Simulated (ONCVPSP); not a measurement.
**Pseudopotentials across the periodic table**

Generated with ld1.x 7.5 (TM, RRKJ, ultrasoft, PAW), atompaw 4.2 or ONCVPSP 4.0.1. The cutoff is in Ry: for ld1.x and atompaw files where the sum of valence levels is converged to 10 mRy in a Bessel basis, for ONCV files where the hardest occupied wave has 1 mHa per electron of residual kinetic energy. The error is the largest all-electron minus pseudo excitation energy over each file’s own four to seven test configurations (ionisations up to +4, promotions, holes and added fractions of an electron), all of which were solved. The labels leave out finer settings (local radius, basis sizes, second energies), which also bear on the numbers. Spin-polarised tests are not counted. The rows are a selection from randomly drawn settings: files with unsolved tests, undetermined cutoffs or missed reference levels are left out.

A true bound ghost makes a file unfit for plane-wave use even where its test errors are small: the radial tests pick states by their node count and pass the ghost by.

```csv
element,potential,cutoff (Ry),largest error (meV),bound ghosts
In,"ONCV, PBEsol, scalar-relativistic, rc 2.05/1.20/1.45 (spd), local smoothed, core correction no, reference 4p6 4d10 5s1.5, qcut 2.7/9.1/8.6, projectors 2/2/1",70,-3.5,s
In,"ONCV, LDA (Perdew-Zunger), fully relativistic, rc 1.70/2.65/1.55 (spd), local smoothed, core correction yes, reference 4d10 5s1 5p2, qcut 3.1/3.3/8.8, projectors 2/2/2",64,+2.3,none
Ta,"ONCV, PBE, fully relativistic, rc 1.85/1.95/3.00 (spd), local smoothed, core correction yes, reference 5s2 5p6 5d3 6s1 6p1, qcut 7/7.2/6.4, projectors 2/2/2",32,+8.1,none
Pb,"ONCV, LDA (Perdew-Wang 92), scalar-relativistic, rc 1.55/1.45/1.50 (spd), local smoothed, core correction no, reference 5s2 5p6 5d10 6s2 6p1, qcut 8.6/8.5/12.3, projectors 2/2/2",80,-50,none
Ra,"ONCV, PBE, scalar-relativistic, rc 3.15/2.20/2.70/2.45 (spdf), local smoothed, core correction yes, reference 6s2 6p6 7s2, qcut 3.3/3.1/3.7/4.6, projectors 2/3/2/1",49,-10,none
```

Q: Fill in the row for O: ONCV, PBEsol, scalar-relativistic, rc 0.60/1.75 (sp), local smoothed, core correction yes, reference 2s2 2p2, qcut 9.4/8.1, projectors 2/3.

A: cutoff 848 Ry, largest error +1935 meV, bound ghosts: s.

Q: Fill in the row for Ac: ONCV, PBE, scalar-relativistic, rc 1.55/2.05/3.85/3.05 (spdf), local smoothed, core correction yes, reference 6s2 6p6 6d1, qcut 4/4.7/4.7/4, projectors 2/2/2/2.

A: cutoff 65 Ry, largest error -30 meV, bound ghosts: none.

Q: Fill in the row for Ba: ONCV, PBE, scalar-relativistic, rc 3.22/2.92/2.86 (spd), local smoothed, core correction no, reference 5s2 5p6 6s2, qcut 4.2/6.7/4.6, projectors 2/2/2.

A: cutoff 20 Ry, largest error -12 meV, bound ghosts: none.

Time and hardware: 8 timed runs behind this took 3.8 to 13 s of wall time each (median 7.9 s), on one thread (processor not recorded).
